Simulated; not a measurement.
Species: Nb II. Configuration: [Kr] 4d4. Calculated with a radial shooting solver on a logarithmic mesh with Libxc functionals: scalar-relativistic Kohn-Sham, PBE, spin-polarised, spherical densities, point nucleus; open shells are filled with parallel spins first (spin-orbit coupling, left out, can overturn this in heavy ions).

Local quantities along the radius. ELF = 1/(1 + alpha^2) is the electron localisation function; alpha = (tau - tau_W)/tau_unif compares the Pauli kinetic energy density with that of the uniform gas (summed over spins); -r V(r) is the screened charge that the Kohn-Sham potential of spin up presents (atomic units); s = |grad rho|/(2 (3 pi^2)^(1/3) rho^(4/3)) is the reduced gradient. tau is taken from the large components.

r (bohr)    ELF    alpha  -r V(r)       s
0.001225  1.000  0.02128    40.82  0.6546
0.001633  1.000  0.02122    40.74  0.5880
0.002178  1.000  0.02172    40.63  0.5409
0.002905  0.999  0.02293    40.49  0.5092
0.003875  0.999  0.02511    40.31  0.4907
0.005168  0.999  0.02877    40.06  0.4837
0.006893  0.999  0.03487    39.74  0.4880
0.009194  0.998  0.04538    39.31  0.5043
0.01236   0.996  0.06544    38.73  0.5358
0.01649   0.989   0.1051    38.00  0.5836
0.02199   0.964   0.1943    37.08  0.6495
0.02933   0.854   0.4133    35.93  0.7208
0.03912   0.545   0.9137    34.50  0.7319
0.05217   0.313    1.483    32.75  0.5573
0.06958   0.411    1.197    30.72  0.3220
0.09281   0.687   0.6753    28.37  0.3082
0.1238    0.770   0.5472    25.66  0.4453
0.1651    0.540   0.9224    22.65  0.5813
0.2202    0.278    1.612    19.39  0.4014
0.2937    0.541   0.9215    16.15  0.2093
0.3917    0.773   0.5420    12.96  0.3707
0.5225    0.669   0.7029    10.10  0.6629
0.6968    0.226    1.853    7.666  0.7772
0.9294    0.403    1.218    5.783  0.3358
1.25      0.775   0.5386    4.215  0.4846
1.667     0.659   0.7186    3.043  0.8077
2.223     0.373    1.296    2.298   1.179
2.965     0.175    2.168    1.843   1.673
3.954     0.060    3.945    1.563   2.757
5.274     0.010    10.04    1.446   5.736
7.034     0.001    43.03    1.266   16.03

On this mesh the ELF has minima near r = 0.052, 0.22, 0.80 bohr, which separate the shells, and maxima near 0.12 (0.77), 0.39 (0.77), 1.2 (0.78).

Self-consistent cycle (total energy in hartree, residual of the potential): 1: -3817.069021, 5e+00; 2: -3818.934468, 2e+00; 3: -3819.441175, 5e-01; 4: -3819.455151, 2e-01; 5: -3819.462872, 9e-03; 6: -3819.462565, 9e-03; 7: -3819.462587, 5e-04; 8: -3819.462588, 1e-04; 9: -3819.462587, 9e-06; 10: -3819.462587, 5e-06; 11: -3819.462587, 7e-07; 12: -3819.462587, 2e-07; 13: -3819.462587, 7e-09.

The run behind this needed 0.23 s (wall time) on one thread (processor not recorded).
